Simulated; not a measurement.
All-electron atom: Po in [Xe] 4f14 5d9.5 6s2 6p4.5 (fractional occupations, a model configuration). Method: Dirac Kohn-Sham, LDA (Slater exchange, Perdew-Wang correlation), spin-unpolarised, spherical densities, finite nucleus; open shells fill j = l - 1/2 first; Fermi nuclear charge, rms radius 5.5628 fm; computed with a radial shooting solver on a logarithmic mesh with Libxc functionals.

Unscreened Slater integrals over Kohn-Sham orbitals (hartree). Large and small components are both included.

| integral | value |
|---|---|
| F0(6p3/2,6p3/2) | 0.31410 |
| F2(6p3/2,6p3/2) | 0.16648 |
| F0(6p3/2,6p1/2) | 0.33591 |
| G2(6p3/2,6p1/2) | 0.17143 |
| F0(6p3/2,6s1/2) | 0.36058 |
| G1(6p3/2,6s1/2) | 0.20206 |
| F0(6p3/2,5d5/2) | 0.39570 |
| F2(6p3/2,5d5/2) | 0.11386 |
| G1(6p3/2,5d5/2) | 0.038353 |
| G3(6p3/2,5d5/2) | 0.033503 |
| F0(6p1/2,6p1/2) | 0.36414 |
| F0(6p1/2,6s1/2) | 0.39767 |
| G1(6p1/2,6s1/2) | 0.26107 |
| F0(6p1/2,5d5/2) | 0.44975 |
| G3(6p1/2,5d5/2) | 0.055018 |
| F0(6s1/2,6s1/2) | 0.44436 |
| F0(6s1/2,5d5/2) | 0.52762 |
| G2(6s1/2,5d5/2) | 0.10765 |
| F0(5d5/2,5d5/2) | 0.76221 |
| F2(5d5/2,5d5/2) | 0.39985 |
| F4(5d5/2,5d5/2) | 0.26828 |

The run behind this took 0.22 s on one thread (processor not recorded).
